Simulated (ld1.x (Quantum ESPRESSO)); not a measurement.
# Reading a pseudo-wave (No (Z = 102))

Columns: radius, all-electron u(r) and pseudo u(r) of the 6p shell (level -26.06 eV) of nobelium in the configuration [Xe] 4f14 5d10 6s2 5f14 6p6 6d1 7s1 7p0; PBE, scalar-relativistic, TM scheme, ld1.x (Quantum ESPRESSO) 7.5.

```tsv
r (bohr)	all-electron	pseudo
0.190	0.2519	0.0250
0.380	-0.2175	0.1023
0.570	-0.4324	0.2382
0.760	0.0779	0.4328
0.950	0.5797	0.6591
1.140	0.8548	0.8488
1.330	0.9380	0.9325
1.520	0.9047	0.9044
1.710	0.8138	0.8138
1.900	0.7017	0.7017
2.090	0.5888	0.5888
2.280	0.4850	0.4850
2.470	0.3943	0.3943
2.660	0.3176	0.3176
2.850	0.2540	0.2540
3.040	0.2020	0.2020
3.230	0.1601	0.1601
3.420	0.1265	0.1265
3.610	0.0996	0.0996
3.800	0.0783	0.0783
3.990	0.0615	0.0615
4.180	0.0481	0.0481
4.370	0.0376	0.0376
4.560	0.0294	0.0294
4.750	0.0230	0.0230
4.940	0.0179	0.0179
```

(1) How many radial nodes do the two functions have?

(2) At about which radius was the pseudo-wave matched?

(3) Where does each function peak?

(4) Is the pseudo-wave norm-conserving?

## Answers

(1) The all-electron 6p function has n − l − 1 = 4 (the table is too coarse to show those close to the nucleus); the pseudo-wave has 0, since the states of the same l below it are removed with the core.

(2) 1.70 bohr, where the columns begin to agree (steps of 0.19 bohr).

(3) Outermost all-electron maximum near 1.33 bohr, pseudo maximum near 1.33 bohr (to the table’s step).

(4) Yes: the TM scheme keeps the norm inside the radius equal to the all-electron one, which fixes the energy derivative of the logarithmic derivative at the level.

Time and hardware: the calculation behind this took 2.2 s of wall time on one thread (processor not recorded).
